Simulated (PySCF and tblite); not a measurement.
C₆H₁₁Br, numbered as in [Br:1][CH:2]1[CH2:3][CH2:4][CH2:5][CH2:6][CH2:7]1. Level: PBE0-D3(BJ)/pcSseg-1 (IEF-PCM, chloroform)//GFN2-xTB, thermal terms from GFN2-xTB, symmetry numbers and mirror pairs counted. Conformers within 3 kcal/mol (GFN2-xTB free energy) were kept, 8 at most. GIAO shieldings: PBE0/pcSseg-1 (IEF-PCM, chloroform). Couplings: B3LYP/6-31G* with pcJ-1 on H (gas phase; spin-dipole term only for pairs with B, N, F, Si or P). H–H couplings come out 0.1 to 0.9 Hz lower than with pcJ-1 on all atoms. Shifts are against TMS (¹H), TMS (¹³C) at the same level. Run with PySCF (density fitting) and tblite.

The 6-ring runs over atoms 2–3–4–5–6–7.

Two conformers hold nearly all the population. I: 6-ring chair (all substituents equatorial); δ(H2) = 4.16 ppm. II: 6-ring chair (Br1 axial); δ(H2) = 4.92 ppm. The average over the ensemble at 298.15 K is 4.48 ppm.

Question: What populations and free-energy difference follow from a two-state model?

Answer: p(I) = (4.48 − 4.92)/(4.16 − 4.92) = 0.58, so K = p(II)/p(I) = 0.73 and G(II) − G(I) = −RT ln K = 0.19 kcal/mol. The weights computed directly are 58.3 % and 41.7 %.

Spin–orbit effects of the heavy atoms on shieldings are missing.

Timing: the run behind this (18 atoms in its input) took 2.2 min (wall time) on one thread of Intel Xeon 6975P-C. The host was shared with other jobs.
